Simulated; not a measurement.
Reactions of CH$_{6}$OSiZn (`O[SiH2][CH2][ZnH]`).

Computed with an electronic-structure code on PBE0-D4/def2-TZVP structures; ΔE is electronic, products minus reactants. CBS: MP2 limit from def2 TZ/QZ plus the TZ coupled-cluster correction, frozen cores. This one scheme is used for every species. For Ge, Se outer-core shells are correlated without core-valence functions, which leaves a few kJ/mol of doubt a bond. Scalar relativity is left out up to krypton. Each species was taken in one conformer, which may not be the lowest.

Task: Order these by ΔE at CCSD(T)/CBS, lowest first. (Best estimate.)
A. `O[SiH2][CH2][ZnH]` + CH₃SH → `CS[CH2][ZnH]` + `O[SiH3]`
B. `O[SiH2][CH2][ZnH]` + `CSC` → `CS[CH2][ZnH]` + `C[SiH2]O`
C. `O[SiH2][CH2][ZnH]` + `O[SiH2][SiH2][GeH3]` → `O[SiH2][SiH2][ZnH]` + `O[SiH2][CH2][GeH3]`
D. `O[SiH2][CH2][ZnH]` + H₂S → `S[CH2][ZnH]` + `O[SiH3]`
E. `O[SiH2][CH2][ZnH]` → `O[CH2][ZnH]` + `[SiH2]`
F. `O[SiH2][CH2][ZnH]` + `CCO[SiH3]` → `[SiH3]O[CH2][ZnH]` + `CC[SiH2]O`
G. `O[SiH2][CH2][ZnH]` + H₂Se → `O[SiH2][SeH]` + `[CH3][ZnH]`
H. `O[SiH2][CH2][ZnH]` + CH₃OH → `C[O][ZnH]` + `C[SiH2]O`

Result: G (-42.5 kJ/mol), H (-32.3 kJ/mol), C (+12.7 kJ/mol), B (+26.4 kJ/mol), F (+68.7 kJ/mol), A (+76.7 kJ/mol), D (+88.3 kJ/mol), E (+478.9 kJ/mol).

Largest T1 diagnostic: 0.017, for `C[O][ZnH]`.

Wall times of runs on species here (3 to 12 atoms): PBE0-D4/def2-TZVP relaxation (21 runs), 0.6 to 78 s each; PBE0-D4/def2-TZVP vibrational analysis (19 runs), 0.9 s to 4.9 min each. They ran on 2 to 4 threads of various AMD EPYC, Arm Neoverse and Intel Xeon processors (where recorded). Some hosts were shared, so the times are rough. The program was a development build.
